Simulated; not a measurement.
Species: the argon ion Ar+. Configuration: [Ne] 3s2 3p5.

Method: Dirac Kohn-Sham, RPBE, spin-unpolarised, spherical densities, finite nucleus; open shells fill j = l - 1/2 first; Fermi nuclear charge, rms radius 3.4274 fm; computed with a radial shooting solver on a logarithmic mesh with Libxc functionals.

Energy parts (eV):
| part | energy |
|---|---|
| total | -14389.314 |
| kinetic | 14477.100 |
| electron-nucleus | -34125.574 |
| Hartree | 6091.205 |
| exchange-correlation | -832.046 |

Orbitals (lengths in bohr, moments of r in powers of bohr; r(90%) holds 90 % of the orbital's charge):
orbital,occ.,eigenvalue (eV),r(90%),<r>,<1/r>,small-component weight
1s1/2,2,-3134.813,0.153,0.08570,17.70,4.12e-03
2s1/2,2,-310.9769,0.645,0.4134,3.562,6.62e-04
2p1/2,2,-245.1820,0.621,0.3747,3.476,6.40e-04
2p3/2,4,-242.9463,0.624,0.3771,3.446,6.35e-04
3s1/2,2,-36.6986,2.06,1.369,1.013,1.14e-04
3p1/2,2,-22.2215,2.41,1.548,0.8801,9.07e-05
3p3/2,3,-22.0248,2.42,1.556,0.8747,8.99e-05

The highest occupied level is 3p3/2 at -22.025 eV. The density falls to 0.001 e/bohr^3 at r = 3.44 bohr. The electron density at the nucleus is 4343 e/bohr^3. For comparison, the ionisation energy in NIST's Atomic Spectra Database is 27.630 eV (measured). In exact Kohn-Sham theory the highest level is minus the ionisation energy, but local and semilocal functionals leave it too shallow, through self-interaction and a potential that decays too fast; potentials with the right tail come closer.

Beside tabulated values, note that spin-unpolarised runs miss the spin-polarisation part of the exchange energy of open shells.

Run time: the run behind this needed 0.09 s on one thread (processor not recorded).
